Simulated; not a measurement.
Reactions of BH7O2Si2, SMILES `O[SiH2]BO[SiH3]`.

Calculated with an electronic-structure code (gas phase, PBE0-D4/def2-TZVP geometries, no zero-point term in ΔE). CBS: MP2 limit from def2 TZ/QZ plus the TZ coupled-cluster correction, frozen cores. This one scheme is used for every species. DFT in def2-TZVPP. Elements past krypton have def2 core potentials. For Ge, Sn outer-core shells are correlated without core-valence functions, which leaves a few kJ/mol of doubt a bond. Scalar relativity is left out up to krypton. Each species was taken in one conformer, which may not be the lowest.

| reaction | CCSD(T)/CBS(def2) (kcal/mol) |
| --- | --- |
| `O[SiH2]BO[SiH3]` + `[SiH3][SnH3]` → `O[SiH2][SnH2][SiH3]` + `BO[SiH3]` | -13.1 |
| `O[SiH2]BO[SiH3]` + `[OH][SnH2][O][SiH3]` → `[SiH3]OBO[SiH3]` + `O[SiH2][SnH2][OH]` | -33.0 |
| `O[SiH2]BO[SiH3]` + `SBCl` → `B[SiH2]O` + `[SiH3]OB(S)Cl` | 4.2 |
| `O[SiH2]BO[SiH3]` + `[SiH3]P` → `O[SiH2]P[SiH3]` + `BO[SiH3]` | ? |
| `O[SiH2]BO[SiH3]` + `[OH][Al]([F])[ZnH]` → `O[SiH2][BH][ZnH]` + `[OH][Al]([F])[O][SiH3]` | ? |
| `O[SiH2]BO[SiH3]` + `OCC=S` → `OCBO[SiH3]` + `O[SiH2]C=S` | -10.5 |
| `O[SiH2]BO[SiH3]` + `[SiH3][SiH2][GeH3]` → `O[SiH2][BH][GeH3]` + `[SiH3]O[SiH2][SiH3]` | 14.0 |
| `O[SiH2]BO[SiH3]` + `OC[S][GeH3]` → `O[SiH2][S][GeH3]` + `OCBO[SiH3]` | -35.4 |
| `O[SiH2]BO[SiH3]` + `FCCl` → `O[SiH2]C(F)Cl` + `BO[SiH3]` | -4.8 |
| `O[SiH2]BO[SiH3]` + `O=C[SiH](O)Cl` → `O[SiH2][SiH](O)Cl` + `O=CBO[SiH3]` | ? |

Fill in the missing values. (An estimate is asked.)

The calculation gave: `O[SiH2]BO[SiH3]` + `[SiH3]P` → `O[SiH2]P[SiH3]` + `BO[SiH3]`: -15.1 kcal/mol; `O[SiH2]BO[SiH3]` + `[OH][Al]([F])[ZnH]` → `O[SiH2][BH][ZnH]` + `[OH][Al]([F])[O][SiH3]`: +5.2 kcal/mol; `O[SiH2]BO[SiH3]` + `O=C[SiH](O)Cl` → `O[SiH2][SiH](O)Cl` + `O=CBO[SiH3]`: -8.1 kcal/mol.

Largest T1 diagnostic: 0.016, for `OCC=S`.

Wall-clock times of runs on species here (5 to 12 atoms): PBE0-D4/def2-TZVPP single point (28 runs), 0.6 to 4.2 s each; PBE0-D4/def2-TZVP relaxation (27 runs), 7 s to 3.1 min each; CCSD(T)/def2-TZVPP single point (26 runs), 2.4 s to 3.8 min each; PBE0-D4/def2-TZVP vibrational analysis (19 runs), 9.5 s to 2.7 min each. They ran on 2 to 4 threads of various AMD EPYC, Arm Neoverse and Intel Xeon processors (where recorded). Some hosts were shared, so the times are rough. The program was a development build.
